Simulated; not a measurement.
Isoelectronic series with 2 electrons, all held in the configuration [He], which need not be the ground one along the series. All-electron calculation, Dirac Kohn-Sham, PBE, spin-unpolarised, spherical densities, point nucleus. Program: a radial shooting solver on a logarithmic mesh with Libxc functionals. Total energies (hartree) and orbital eigenvalues (hartree) (* marks an orbital that is empty in some or all of the ions):

| ion | E (hartree) | 2p3/2* | 2p1/2* | 2s1/2* | 1s1/2 |
|---|---|---|---|---|---|
| Ta71+ | -5720.9498 | -647.7238 | -701.8912 | -706.8709 | -2816.180 |
| W72+ | -5894.2358 | -666.3320 | -723.9247 | -729.0219 | -2902.039 |
| Re73+ | -6070.8669 | -685.2182 | -746.4148 | -751.6325 | -2989.560 |
| Os74+ | -6250.9001 | -704.3833 | -769.3706 | -774.7116 | -3078.772 |
| Pt76+ | -6621.4121 | -743.5539 | -816.7164 | -822.3136 | -3262.388 |
| Au77+ | -6812.0174 | -763.5612 | -841.1263 | -846.8567 | -3356.854 |
| Hg78+ | -7006.2777 | -783.8509 | -866.0415 | -871.9087 | -3453.137 |
| Tl79+ | -7204.2637 | -804.4241 | -891.4731 | -897.4807 | -3551.269 |
| Pb80+ | -7406.0490 | -825.2817 | -917.4327 | -923.5847 | -3651.289 |
| Bi81+ | -7611.7107 | -846.4247 | -943.9325 | -950.2330 | -3753.235 |
| Po82+ | -7821.3296 | -867.8540 | -970.9851 | -977.4384 | -3857.145 |
| At83+ | -8034.9903 | -889.5707 | -998.6041 | -1005.215 | -3963.062 |
| Rn84+ | -8252.7818 | -911.5758 | -1026.803 | -1033.576 | -4071.029 |
| Fr85+ | -8474.7972 | -933.8703 | -1055.598 | -1062.537 | -4181.093 |

Estimate the row of Ir75+.

Answer. E (hartree) -6434.3945; 2p3/2* -723.8283; 2p1/2* -792.8012; 2s1/2* -798.2687; 1s1/2 -3169.705.

Cost: 15 timed runs behind this needed 0.03 s of wall time each, on one thread (processor not recorded).
